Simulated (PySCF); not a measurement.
Rigid-rotor lines calculated for a species of formula C6H5NO3 (commonest isotopes; PBE0-D3(BJ)/def2-SVP geometry optimisation, gas phase in PySCF 2.14.0), labelled J(Ka,Kc):

| transition | MHz |
| --- | --- |
| 2(1,1) ← 1(1,0) | 4696.3 |
| 1(1,1) ← 0(0,0) | 3233.7 |
| 1(0,1) ← 0(0,0) | 2123.5 |
| 2(1,2) ← 1(1,1) | 3797.7 |
| 2(0,2) ← 1(0,1) | 4135.9 |

Problem. Find the rotational constants.

Solution. 1(0,1) ← 0(0,0) is B + C, 2(1,1) ← 1(1,0) is 3B + C and 2(1,2) ← 1(1,1) is B + 3C, so B − C is half the difference of the last two, 449.3 MHz. 1(1,1) ← 0(0,0) is A + C. A = 2396.6, B = 1286.4, C = 837.1 MHz.

Problem. What moments of inertia, asymmetry and inertial defect follow?

Solution. I = 505379 MHz·u·Å² over each constant: Ia = 210.87, Ib = 392.86, Ic = 603.73 u·Å²; κ = (2B − A − C)/(A − C) = -0.424 (asymmetric top); Δ = Ic − Ia − Ib = 0.00 u·Å².

Problem. Which dipole components do these lines need?

Solution. μa and μb (a-type: ΔKa even, ΔKc odd; b-type: both odd). The calculation gives |μa| = 3.30 D, |μb| = 0.55 D, |μc| = 0.00 D.

Problem. Predict further lines from these constants: 4(2,2) ← 3(2,1); 4(1,3) ← 3(1,2); 4(1,3) ← 4(0,4); 3(2,2) ← 3(1,3); 1(1,0) ← 1(0,1); 3(2,1) ← 2(2,0); 3(1,3) ← 2(1,2); 4(2,2) ← 4(1,3); 2(1,1) ← 2(1,2); 3(0,3) ← 2(0,2); 3(1,2) ← 2(2,1); 2(2,1) ← 2(1,2); 4(4,0) ← 3(3,1); 4(2,2) ← 3(1,3).

Solution. 
| transition | MHz | type | branch |
| --- | --- | --- | --- |
| 2(1,1) ← 2(1,2) | 1348 | a | Q |
| 1(1,0) ← 1(0,1) | 1560 | b | Q |
| 4(2,2) ← 4(1,3) | 3397 | b | Q |
| 3(1,2) ← 2(2,1) | 3633 | b | R |
| 4(1,3) ← 4(0,4) | 4587 | b | Q |
| 2(2,1) ← 2(1,2) | 4679 | b | Q |
| 3(2,2) ← 3(1,3) | 5415 | b | Q |
| 3(1,3) ← 2(1,2) | 5634 | a | R |
| 3(0,3) ← 2(0,2) | 5965 | a | R |
| 3(2,1) ← 2(2,0) | 6776 | a | R |
| 4(1,3) ← 3(1,2) | 9111 | a | R |
| 4(2,2) ← 3(2,1) | 9254 | a | R |
| 4(2,2) ← 3(1,3) | 15186 | b | R |
| 4(4,0) ← 3(3,1) | 17866 | b | R |

Problem. Which structure gave them?

Solution. 2-nitrophenol (`O=[N+]([O-])c1ccccc1O`), point group Cs. Three constants can't fix a structure by themselves; this is the one that was computed:
```
atom  x, y, z in Å
O1     2.690   -0.111   -0.205
N2     1.869   -1.030   -0.188
O3     2.175   -2.187   -0.327
C4     0.480   -0.686    0.010
C5    -0.458   -1.725    0.039
C6    -1.796   -1.442    0.227
C7    -2.197   -0.105    0.386
C8    -1.276    0.926    0.358
C9     0.094    0.668    0.168
O10    0.938    1.683    0.150
H11   -0.092   -2.744   -0.089
H12   -2.530   -2.248    0.251
H13   -3.253    0.129    0.536
H14   -1.577    1.968    0.482
H15    1.834    1.293    0.011
```

The values belong to one conformer (point group Cs) with, in the numbering `[O:1]=[N+:2]([O-:3])[c:4]1[cH:5][cH:6][cH:7][cH:8][c:9]1[OH:10]`, C8–C9–O10–H 180°. No PBE0-D3(BJ)/def2-SVP frequencies stand behind this structure, so it isn't proved a minimum. Constants of a rigid frame at the computed geometry: no zero-point averaging, no centrifugal distortion. Quadrupole hyperfine structure (14N) is left out.

Time and hardware: the PBE0-D3(BJ)/def2-SVP geometry optimisation behind this (15 atoms in its input) needed 2.3 min (wall time) on one thread of Arm Neoverse V1, with a peak memory of 0.68 GiB. The host was shared, so the time is rough.
